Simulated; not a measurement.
A set of 12 reactions (substitution), with CCSD(T)/CBS values in kJ/mol:

| reaction | ΔE |
| --- | --- |
| `CCCCSC` + CH₃OH → `COCSC` + `CCC` | 25.5 |
| `CC1CCCCC1` + H₂S → `SC1CCCCC1` + CH₄ | 3.2 |
| `CCC(CC)CC` + `[OH][Ti]([F])([Cl])[SeH]` → `C[O][Ti]([F])([Cl])[SeH]` + `CCC(C)CC` | 30.9 |
| `N[SiH2]CO` + `[SiH3]S` → `N[SiH2]CS[SiH3]` + H₂O | -61.4 |
| `C=CC(O)F` + H₂S → `C=CC(F)S` + H₂O | -3.8 |
| `CCC#N` + H–F → `N#CCF` + CH₄ | 72.8 |
| `NC#[C][GeH3]` + `[OH][GeH3]` → `NC#C[O][GeH3]` + GeH₄ | 123.4 |
| `[SiH3]/C=C/[SiH3]` + NH₃ → `N/C=C/[SiH3]` + SiH₄ | 32.0 |
| `CC(F)(F)CC(F)F` + HBr → `FC(F)CBr` + `CC(F)F` | 44.9 |
| `CCC#N` + `OB(O)S` → `CCSB(O)O` + `C#N` | 32.3 |
| `BSC(=N)[SiH3]` + H–F → `N=C(F)[SiH3]` + `BS` | 19.9 |
| `C[O][Mg][O][SiH3]` + `C=C(O)S` → `C=C(S)OC` + `[OH][Mg][O][SiH3]` | -17.4 |

Program: an electronic-structure code. Geometries: PBE0-D4/def2-TZVP. ΔE: electronic, gas phase. CCSD(T)/CBS is the MP2 limit (def2-TZVPP, def2-QZVPP) plus CCSD(T) − MP2 in def2-TZVPP, frozen cores. This one scheme is used for every species. Double bonds are as drawn, so ΔE can hold a change between cis and trans. DFT in def2-TZVPP. B3LYP here is the variant with VWN-RPA as its local correlation; programs differ in this. For Br, Ge, Mg, Se, Ti outer-core shells are correlated without core-valence functions, which leaves a few kJ/mol of doubt a bond. Scalar relativity is left out up to krypton. One conformer a species, not always the lowest.

Problem. Give the mean, mean absolute and largest difference (level minus CCSD(T)/CBS, kJ/mol) for: B3LYP-D4, ωB97X-V, ωB97M-V, PBE, r2SCAN, PBE0, B3LYP, HF/def2-TZVPP, CCSD/def2-TZVPP, CCSD(T)/def2-TZVPP, MP2/def2-QZVPP, SCS-MP2/def2-QZVPP, MP2/CBS(def2), CCSD/CBS(def2). (An estimate is asked.)

Solution. The calculation gave: 
```tsv
level	mean	mean absolute	largest
B3LYP-D4	-5.6	9.4	-18.5
ωB97X-V	-3.6	8.8	-22.5
ωB97M-V	-2.5	7.1	-18.6
PBE	-5.6	12.3	-22.8
r2SCAN	-4.5	9.4	-18.6
PBE0	-3.2	9.8	-17.9
B3LYP	-5.4	14.6	-28.7
HF/def2-TZVPP	-2.6	15.8	-40.9
CCSD/def2-TZVPP	0.3	5.0	-12.8
CCSD(T)/def2-TZVPP	-0.3	3.7	7.9
MP2/def2-QZVPP	-0.1	4.5	9.0
SCS-MP2/def2-QZVPP	-1.0	1.9	-5.8
MP2/CBS(def2)	0.0	5.8	11.9
CCSD/CBS(def2)	0.6	1.9	-6.1
```

The largest T1 diagnostic in the set is 0.023, for `[OH][Ti]([F])([Cl])[SeH]` (customary mark 0.02).

CCSD(T)/CBS is a level of theory with its own doubt, and the functionals carry their triple-zeta basis error, so these figures describe this set and don't rank the functionals.

Wall times of runs on species here (2 to 23 atoms): PBE0-D4/def2-TZVPP single point (43 runs), 0.15 to 15 s each on 2 to 4 threads, plus one NVIDIA H100 GPU for 9 of the runs; wB97X-V/def2-TZVPP single point (43 runs), 0.4 to 17 s each on 2 to 4 threads, plus one NVIDIA H100 GPU for 9 of the runs; MP2/def2-QZVPP single point (30 runs), 3.6 to 47 s each on 2 to 4 threads, plus one NVIDIA H100 GPU for 10 of the runs; PBE0-D4/def2-TZVP vibrational analysis (28 runs), 0.8 s to 3.4 min each on 2 to 4 threads, plus one NVIDIA H100 GPU for 2 of the runs. They ran on various AMD EPYC, Arm Neoverse and Intel Xeon processors (where recorded). Some hosts and some GPUs were shared with other jobs. The program was a development build.
